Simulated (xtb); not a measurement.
xtb input (GFN1-xTB):

```bash
xtb mol.xyz --gfn 1 --sp --chrg 0 --uhf 1
```
mol.xyz:
```
3

Ga     0.03908312     0.00901922     0.02739589
H     -0.34102489    -1.49850867    -0.35503713
H     -0.87055175     1.21891281    -0.49423555
```

Output:

```
-----------------------------------------------------------
     |                   =====================                   |
     |                           x T B                           |
     |                   =====================                   |
     |                         S. Grimme                         |
     |          Mulliken Center for Theoretical Chemistry        |
     |                    University of Bonn                     |
      -----------------------------------------------------------

   xtb is free software: you can redistribute it and/or modify it under
   the terms of the GNU Lesser General Public License as published by
   the Free Software Foundation, either version 3 of the License, or
   (at your option) any later version.

   xtb is distributed in the hope that it will be useful,
   but WITHOUT ANY WARRANTY; without even the implied warranty of
   MERCHANTABILITY or FITNESS FOR A PARTICULAR PURPOSE.  See the
   GNU Lesser General Public License for more details.

   Cite this work as:
   * C. Bannwarth, E. Caldeweyher, S. Ehlert, A. Hansen, P. Pracht,
     J. Seibert, S. Spicher, S. Grimme, WIREs Comput. Mol. Sci., 2020, 11,
     e01493. DOI: 10.1002/wcms.1493

   for GFN2-xTB:
   * C. Bannwarth, S. Ehlert and S. Grimme., J. Chem. Theory Comput., 2019,
     15, 1652-1671. DOI: 10.1021/acs.jctc.8b01176
   for GFN1-xTB:
   * S. Grimme, C. Bannwarth, P. Shushkov, J. Chem. Theory Comput., 2017,
     13, 1989-2009. DOI: 10.1021/acs.jctc.7b00118
   for GFN0-xTB:
   * P. Pracht, E. Caldeweyher, S. Ehlert, S. Grimme, ChemRxiv, 2019, preprint.
     DOI: 10.26434/chemrxiv.8326202.v1
   for GFN-FF:
   * S. Spicher and S. Grimme, Angew. Chem. Int. Ed., 2020, 59, 15665-15673.
     DOI: 10.1002/anie.202004239

   for ALPB and GBSA implicit solvation:
   * S. Ehlert, M. Stahn, S. Spicher, S. Grimme, J. Chem. Theory Comput.,
     2021, 17, 4250-4261. DOI: 10.1021/acs.jctc.1c00471

   for ddCOSMO and CPCM-X implicit solvation:
   * M. Stahn, S. Ehlert, S. Grimme, J. Phys. Chem. A,
     2023, XX, XXXX-XXXX. DOI: 10.1021/acs.jpca.3c04382

   for DFT-D4:
   * E. Caldeweyher, C. Bannwarth and S. Grimme, J. Chem. Phys., 2017,
     147, 034112. DOI: 10.1063/1.4993215
   * E. Caldeweyher, S. Ehlert, A. Hansen, H. Neugebauer, S. Spicher,
     C. Bannwarth and S. Grimme, J. Chem. Phys., 2019, 150, 154122.
     DOI: 10.1063/1.5090222
   * E. Caldeweyher, J.-M. Mewes, S. Ehlert and S. Grimme, Phys. Chem. Chem. Phys.
     2020, 22, 8499-8512. DOI: 10.1039/D0CP00502A

   for sTDA-xTB:
   * S. Grimme and C. Bannwarth, J. Chem. Phys., 2016, 145, 054103.
     DOI: 10.1063/1.4959605

   in the mass-spec context:
   * V. Asgeirsson, C. Bauer and S. Grimme, Chem. Sci., 2017, 8, 4879.
     DOI: 10.1039/c7sc00601b
   * J. Koopman and S. Grimme, ACS Omega 2019, 4, 12, 15120-15133.
     DOI: 10.1021/acsomega.9b02011

   for metadynamics refer to:
   * S. Grimme, J. Chem. Theory Comput., 2019, 155, 2847-2862
     DOI: 10.1021/acs.jctc.9b00143

   for SPH calculations refer to:
   * S. Spicher and S. Grimme, J. Chem. Theory Comput., 2021, 17, 1701-1714
     DOI: 10.1021/acs.jctc.0c01306

   for ONIOM refer to:
   * C. Plett, A. Katbashev, S. Ehlert, S. Grimme, M. Bursch,
     Phys. Chem. Chem. Phys., 2023, 25, 17860-17868. DOI: 10.1039/D3CP02178E

   for DIPRO refer to:
   * J. Kohn, N. Gildemeister, S. Grimme, D. Fazzi, A. Hansen,
     J. Chem. Phys., 2023, just accepted.

   for PTB refer to:
   * S. Grimme, M. Mueller, A. Hansen, J. Chem. Phys., 2023, 158, 124111.
     DOI: 10.1063/5.0137838

   with help from (in alphabetical order)
   P. Atkinson, C. Bannwarth, F. Bohle, G. Brandenburg, E. Caldeweyher
   M. Checinski, S. Dohm, S. Ehlert, S. Ehrlich, I. Gerasimov, C. Hölzer
   A. Katbashev, J. Kohn, J. Koopman, C. Lavigne, S. Lehtola, F. März, M. Müller,
   F. Musil, H. Neugebauer, J. Pisarek, C. Plett, P. Pracht, F. Pultar,
   J. Seibert, P. Shushkov, S. Spicher, M. Stahn, M. Steiner, T. Strunk,
   J. Stückrath, T. Rose, and J. Unsleber

   ID    Z sym.   atoms
    1   31 Ga     1
    2    1 H      2, 3

           -------------------------------------------------
          |                Calculation Setup                |
           -------------------------------------------------

           -------------------------------------------------
          |                 G F N 1 - x T B                 |
           -------------------------------------------------

        Reference                      10.1021/acs.jctc.7b00118
      * Hamiltonian:
        H0-scaling (s, p, d)           1.850000    2.250000    2.000000
        zeta-weighting                 0.000000
      * Dispersion:
        s8                             2.400000
        a1                             0.630000
        a2                             5.000000
        s9                             0.000000
      * Repulsion:
        kExp                           1.500000
        rExp                           1.000000
      * Coulomb:
        alpha                          2.000000
        third order                    atomic
        anisotropic                    false
      * Halogen bond correction:
        rad-scale                      1.300000
        damping                        0.440000

          ...................................................
          :                      SETUP                      :
          :.................................................:
          :  # basis functions                  14          :
          :  # atomic orbitals                  13          :
          :  # shells                            7          :
          :  # electrons                         5          :
          :  # halogen bonds                     0          :
          :  max. iterations                   250          :
          :  Hamiltonian                  GFN1-xTB          :
          :  restarted?                      false          :
          :  GBSA solvation                  false          :
          :  PC potential                    false          :
          :  electronic temp.          300.0000000     K    :
          :  accuracy                    1.0000000          :
          :  -> integral cutoff          0.2500000E+02      :
          :  -> integral neglect         0.1000000E-07      :
          :  -> SCF convergence          0.1000000E-05 Eh   :
          :  -> wf. convergence          0.2000000E-04 e    :
          :  Broyden damping             0.4000000          :
          :  net charge                          0          :
          :  unpaired electrons                  1          :
          ...................................................

 iter      E             dE          RMSdq      gap      omega  full diag
   1     -2.3161631 -0.231616E+01  0.315E+00    3.83       0.0  T
   2     -2.3197864 -0.362328E-02  0.158E+00    3.67       1.0  T
   3     -2.3203281 -0.541657E-03  0.414E-01    3.54       1.0  T
   4     -2.3203589 -0.308320E-04  0.174E-01    3.60       1.0  T
   5     -2.3203942 -0.352935E-04  0.233E-03    3.58      24.8  T
   6     -2.3203942  0.106592E-07  0.421E-03    3.58      13.7  T
   7     -2.3203942 -0.179474E-07  0.462E-05    3.58    1250.8  T
   8     -2.3203942 -0.241451E-11  0.683E-07    3.58   84532.0  T

   *** convergence criteria satisfied after 8 iterations ***

         #    Occupation            Energy/Eh            Energy/eV
      -------------------------------------------------------------
         1        2.0000           -0.5375388             -14.6272
         2        2.0000           -0.4430280             -12.0554
         3        1.0000           -0.3163488              -8.6083 (HOMO)
         4                         -0.1848330              -5.0296 (LUMO)
         5                         -0.1120569              -3.0492
         6                         -0.1017257              -2.7681
         7                         -0.0896415              -2.4393
         8                         -0.0896415              -2.4393
       ...                                ...                  ...
        13                          0.7884131              21.4538
      -------------------------------------------------------------
                  HL-Gap            0.1315158 Eh            3.5787 eV
             Fermi-level           -0.3151396 Eh           -8.5754 eV

 SCC (total)                   0 d,  0 h,  0 min,  0.003 sec
 SCC setup                      ...        0 min,  0.000 sec (  3.817%)
 Dispersion                     ...        0 min,  0.000 sec (  1.834%)
 classical contributions        ...        0 min,  0.000 sec (  1.707%)
 integral evaluation            ...        0 min,  0.001 sec ( 23.221%)
 iterations                     ...        0 min,  0.001 sec ( 42.274%)
 molecular gradient             ...        0 min,  0.001 sec ( 19.034%)
 printout                       ...        0 min,  0.000 sec (  7.529%)

         :::::::::::::::::::::::::::::::::::::::::::::::::::::
         ::                     SUMMARY                     ::
         :::::::::::::::::::::::::::::::::::::::::::::::::::::
         :: total energy              -2.312528711646 Eh    ::
         :: gradient norm              0.036805865831 Eh/a0 ::
         :: HOMO-LUMO gap              3.578728373195 eV    ::
         ::.................................................::
         :: SCC energy                -2.320394189893 Eh    ::
         :: -> electrostatic           0.004314532810 Eh    ::
         :: repulsion energy           0.008144777955 Eh    ::
         :: dispersion energy         -0.000279299709 Eh    ::
         :: halogen bond corr.         0.000000000000 Eh    ::
         :: add. restraining           0.000000000000 Eh    ::
         :: total charge              -0.000000000000 e     ::
         :::::::::::::::::::::::::::::::::::::::::::::::::::::

           -------------------------------------------------
          |                Property Printout                |
           -------------------------------------------------

    * Orbital Energies and Occupations

         #    Occupation            Energy/Eh            Energy/eV
      -------------------------------------------------------------
         1        2.0000           -0.5375388             -14.6272
         2        2.0000           -0.4430280             -12.0554
         3        1.0000           -0.3163488              -8.6083 (HOMO)
         4                         -0.1848330              -5.0296 (LUMO)
         5                         -0.1120569              -3.0492
         6                         -0.1017257              -2.7681
         7                         -0.0896415              -2.4393
         8                         -0.0896415              -2.4393
         9                         -0.0896415              -2.4393
        10                         -0.0453674              -1.2345
        11                         -0.0365492              -0.9946
        12                          0.3384937               9.2109
        13                          0.7884131              21.4538
      -------------------------------------------------------------
                  HL-Gap            0.1315158 Eh            3.5787 eV
             Fermi-level           -0.3151396 Eh           -8.5754 eV

  Mulliken/CM5 charges         n(s)   n(p)   n(d)
     1Ga    0.26785  0.16773   1.558  1.098  0.076
     2H    -0.13393 -0.08387   1.134  0.000  0.000
     3H    -0.13393 -0.08387   1.134  0.000  0.000

Wiberg/Mayer (AO) data.
largest (>0.10) Wiberg bond orders for each atom

 ---------------------------------------------------------------------------
     #   Z sym  total        # sym  WBO       # sym  WBO       # sym  WBO
 ---------------------------------------------------------------------------
     1  31 Ga   1.819 --     2 H    0.909     3 H    0.909
Note: The following floating-point exceptions are signalling: IEEE_DENORMAL
normal termination of xtb
     2   1 H    0.975 --     1 Ga   0.909
     3   1 H    0.975 --     1 Ga   0.909
 ---------------------------------------------------------------------------

Topologies differ in total number of bonds
Writing topology from bond orders to xtbtopo.mol

 dipole moment from electron density (au)
     X       Y       Z
   0.3717   0.0858   0.2606  total (Debye):    1.174

           -------------------------------------------------
          | TOTAL ENERGY               -2.312528711646 Eh   |
          | GRADIENT NORM               0.036805865831 Eh/α |
          | HOMO-LUMO GAP               3.578728373195 eV   |
           -------------------------------------------------

------------------------------------------------------------------------
------------------------------------------------------------------------
 total:
 SCF:
```
